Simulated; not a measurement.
The selenium ion Se+, configuration [Ar] 3d10 4s1 4p3 5s1 (not the ground configuration).

Calculated with a radial shooting solver on a logarithmic mesh with Libxc functionals: scalar-relativistic Kohn-Sham, r2SCAN, spin-unpolarised, spherical densities, finite nucleus; meta-GGA in the generalised Kohn-Sham scheme; Fermi nuclear charge, rms radius 4.14 fm.

Energy parts (eV):
| part | energy |
|---|---|
| total | -66097.991 |
| kinetic | 67450.603 |
| electron-nucleus | -158790.970 |
| Hartree | 27624.463 |
| exchange-correlation | -2382.087 |

Orbitals (lengths in bohr, moments of r in powers of bohr):
orbital  occ.  eigenvalue (eV)     <r^2>
1s          2        -12556.99  0.002618
2s          2        -1638.777   0.04519
2p          6        -1441.512   0.03585
3s          2        -237.4229    0.3774
3p          6        -174.9389    0.4058
3d         10         -72.2118    0.4897
4s          1         -32.7257     3.284
4p          3         -20.1717     4.610
5s          1          -7.1577     23.98
4d          0          -5.5071     15.70
5p          0          -4.7000     32.55

The highest occupied level is 5s at -7.158 eV. The density falls to 0.001 e/bohr^3 at r = 4.81 bohr. The electron density at the nucleus is 4.023e+04 e/bohr^3 (large components only). Summed over all electrons, <r^2> = 49.49 bohr^2, which gives a Langevin (diamagnetic) susceptibility term of -39.2 x 10^-6 cm^3/mol.

Time and hardware: the run behind this took 0.16 s (wall time) on one thread (processor not recorded).
